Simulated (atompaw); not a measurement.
## How hard is this V PAW (atompaw) potential?

atompaw 4.2.0.5 input, output lines left out:

```
V 23
LDA-PW scalarrelativistic loggrid 1500 logderivrange -5 5 251
4 4 3 0 0 0
4 0 1.75
4 1 0.25
3 2 3
0 0 0
c
c
c
v
c
v
v
v
2
3.00 2.85 2.20 2.70
y
3.35
n
n
y
-0.05
n
custom polynom vanderbiltortho sinc
bessel
3.00
3.00
1.15
3.00
2.05
2.05
```

The pseudo-atom Hamiltonian at the reference potential is diagonalised in spherical Bessel functions j_l(qr) that vanish at 20 bohr, with q² up to the cutoff. All-electron valence levels (Ry): 4s -0.3730, 3p -3.2582, 4p -0.1261, 3d -0.4213.

Problem. How do the lowest levels (Ry) of each channel move with the cutoff, and are there ghosts?

Solution.

```
cutoff (Ry)     s #1     s #2     p #1     p #2     d #1    f #1    f #2  Σ f·Δε (mRy)
          8  -0.3730  -0.0077  -0.1261   0.0350  -0.0198  0.0985  0.2177       19997.5
         15  -0.3730  -0.0077  -2.2821  -0.1261  -0.3785  0.0985  0.2177        5985.2
         21  -0.3730  -0.0077  -2.8962  -0.1261  -0.4195  0.0985  0.2177        2177.8
         35  -0.3730  -0.0077  -3.2392  -0.1261  -0.4209  0.0985  0.2177         115.5
         45  -0.3730  -0.0077  -3.2564  -0.1261  -0.4212  0.0985  0.2177          11.3
         60  -0.3730  -0.0077  -3.2576  -0.1261  -0.4213  0.0985  0.2177           3.9
         80  -0.3730  -0.0077  -3.2580  -0.1261  -0.4213  0.0985  0.2177           1.4
        110  -0.3730  -0.0077  -3.2582  -0.1261  -0.4213  0.0985  0.2177           0.1
        400  -0.3730  -0.0077  -3.2582  -0.1261  -0.4213  0.0985  0.2177           0.0
```

Result: no extra level below or beside the all-electron valence levels (s, p, d, f tested); 10 mRy is reached at 50 Ry and 1 mRy at 90 Ry.

The atompaw run behind this took 7.5 s on one thread (processor not recorded).
